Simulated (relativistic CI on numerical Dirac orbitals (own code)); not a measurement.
# Level scheme of Cf VIII

These numbers are calculated, not measured: Dirac-Coulomb-Breit CI, orbitals from a KLI potential per configuration, QED by a radiative potential, unscaled Slater integrals (own radial code, finite nucleus).

CI space (outside the closed core [Xe] 4f14 5d10 6p6): 5f5 6s2, 5f4 6s2 6d, 5f4 6s2 7s, 5f7, 5f3 6s2 6d 7s, 5f3 6s2 7s2, 5f4 6s2 8s. Levels of other configurations are missing.

```
No.  Configuration  Term     J  E (cm⁻¹)    %  Landé g   jj configuration (%)
 41        5f5 6s2   4H°   9/2   49959.5   23    1.045   5f5/2^2 5f7/2^3 (41)
 42        5f5 6s2   4G°   7/2   50241.2   47    0.973   5f5/2^2 5f7/2^3 (47)
 43        5f5 6s2   4F°   7/2   50731.8   43    1.145   5f5/2^2 5f7/2^3 (43)
 44        5f5 6s2   4G°   5/2   51328.3   68    0.720   5f5/2^2 5f7/2^3 (46)
 45        5f5 6s2   4K°  17/2   51695.8   55    1.098   5f5/2^2 5f7/2^3 (90)
 46        5f5 6s2   2H°  11/2   52144.2   24    1.091   5f5/2^3 5f7/2^2 (42)
 47        5f5 6s2   2P°   3/2   52966.4   36    1.532   5f5/2^3 5f7/2^2 (62)
 48        5f5 6s2   4G°  11/2   53585.1   40    1.150   5f5/2^2 5f7/2^3 (37)
 49        5f5 6s2   4F°   9/2   53749.4   47    1.111   5f5/2^3 5f7/2^2 (62)
 50        5f5 6s2   6P°   7/2   53821.1   47    1.480   5f5/2^3 5f7/2^2 (45)
 51        5f5 6s2   4K°  15/2   54640.9   55    1.053   5f5/2^2 5f7/2^3 (94)
 52        5f5 6s2   4M°  19/2   55282.2   33    1.072   5f5/2^2 5f7/2^3 (79)
 53        5f5 6s2   4P°   1/2   55352.7   70    1.852   5f5/2^2 5f7/2^3 (83)
 54        5f5 6s2   4I°  15/2   55423.1   37    1.083   5f5/2^3 5f7/2^2 (77)
 55        5f5 6s2   2D°   3/2   55783.3   31    0.953   5f5/2^3 5f7/2^2 (39)
 56        5f5 6s2   4F°   5/2   55799.1   26    1.023   5f5/2^3 5f7/2^2 (51)
 57        5f5 6s2   4G°   9/2   55806.6   47    1.046   5f5/2^3 5f7/2^2 (50)
 58        5f5 6s2   4G°   5/2   57228.8   25    1.004   5f5/2^3 5f7/2^2 (42)
 59        5f5 6s2   4I°  11/2   58267.6   52    1.028   5f5/2^3 5f7/2^2 (50)
 60        5f5 6s2   4F°   9/2   58288.1   38    1.167   5f5/2^2 5f7/2^3 (55)
 61        5f5 6s2   2N°  19/2   58295.6   58    1.036   5f5/2^2 5f7/2^3 (89)
 62        5f5 6s2   2O°  21/2   58644.7   53    1.032   5f5/2^2 5f7/2^3 (65)
 63        5f5 6s2   4F°   7/2   59922.3   46    1.194   5f5/2^2 5f7/2^3 (68)
 64        5f5 6s2   2H°   9/2   60185.8   38    1.019   5f5/2^2 5f7/2^3 (52)
 65        5f5 6s2   2M°  17/2   60764.1   59    1.003   5f5/2^2 5f7/2^3 (86)
 66        5f5 6s2   4H°  13/2   60816.1   38    1.067   5f5/2^2 5f7/2^3 (54)
 67        5f5 6s2   4I°  15/2   61943.4   38    1.074     5f5/2 5f7/2^4 (52)
 68        5f5 6s2   2F°   5/2   62136.5   23    1.019   5f5/2^3 5f7/2^2 (40)
 69        5f5 6s2   4G°  11/2   62175.1   27    1.063   5f5/2^3 5f7/2^2 (43)
 70        5f5 6s2   2K°  13/2   62462.4   31    1.055   5f5/2^2 5f7/2^3 (48)
 71        5f5 6s2   4P°   5/2   63265.8   44    1.447   5f5/2^2 5f7/2^3 (72)
 72        5f5 6s2   4G°   7/2   63267.9   40    1.077   5f5/2^3 5f7/2^2 (49)
 73        5f5 6s2   4K°  11/2   64745.0   27    1.027   5f5/2^3 5f7/2^2 (48)
 74        5f5 6s2   2K°  13/2   64767.2   30    1.044     5f5/2 5f7/2^4 (37)
 75        5f5 6s2   4H°   7/2   64919.1   52    0.834   5f5/2^3 5f7/2^2 (47)
 76        5f5 6s2   4F°   3/2   66050.1   32    1.181   5f5/2^2 5f7/2^3 (60)
 77        5f5 6s2   2I°  11/2   66573.5   34    1.043   5f5/2^2 5f7/2^3 (51)
 78        5f5 6s2   4G°   9/2   68076.5   47    1.065   5f5/2^2 5f7/2^3 (54)
 79        5f5 6s2   4P°   1/2   68144.5   38    1.146   5f5/2^3 5f7/2^2 (52)
 80        5f5 6s2   2O°  23/2   68216.4  100    1.042  5f5/2^2 5f7/2^3 (100)
 81        5f5 6s2   2F°   7/2   68422.9   50    1.046   5f5/2^2 5f7/2^3 (77)
 82        5f5 6s2   2L°  17/2   68707.6   44    1.092     5f5/2 5f7/2^4 (71)
 83        5f5 6s2   2L°  15/2   68891.6   46    1.067   5f5/2^2 5f7/2^3 (73)
 84        5f5 6s2   2D°   3/2   69345.0   50    1.174   5f5/2^2 5f7/2^3 (66)
 85        5f5 6s2   4I°  13/2   69592.2   44    1.045   5f5/2^2 5f7/2^3 (66)
```

Energies count from the lowest computed level; ° marks odd parity. Filled j subshells are mostly left out of the jj labels.

The mean weight of the leading LS term, summed over parents, in these 45 levels is 43 %, and that of the leading jj configuration (from the same eigenvectors) 59 %, so jj coupling describes them better and the LS labels are nominal.

At this charge configurations can still be misplaced by up to about 7 % of their energy. Terms inside the open d or f shell come out 10 to 20 % too wide with unscaled integrals. Levels and lines within the n = 5 or 6 shells can be off by up to 10 % or somewhat more, and those that change n by about 2 %, since core polarisation is missing.

LS names give the leading component of a level, which can be under half, so a name can repeat, a term be missing and a line seem to break the LS rules.

Cost: the run behind this took 2 s of wall time on one thread (processor not recorded).
